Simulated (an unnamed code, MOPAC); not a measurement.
System: CdCl, net charge 1, singlet state. SMILES: [Cl][Cd+]
Geometry from a B3LYP-D3(BJ)/def2-TZVP (unnamed code) optimisation:
```
Cd
Cl 1 2.2665
```
Charge +1, spin multiplicity 1.

Unscaled harmonic wavenumbers (cm⁻¹) in rising order, each level at its own minimum reached from this structure; the order of modes can differ between levels, and a negative number is imaginary. B3LYP-D3(BJ)/def2-TZVP (unnamed code): 371.

PM3 (MOPAC): 333. Zero-point energy 0.5 against 0.5 kcal/mol.

PM6 (MOPAC): 221. Zero-point energy 0.3 against 0.5 kcal/mol.

PM7 (MOPAC): 441. Zero-point energy 0.6 against 0.5 kcal/mol.
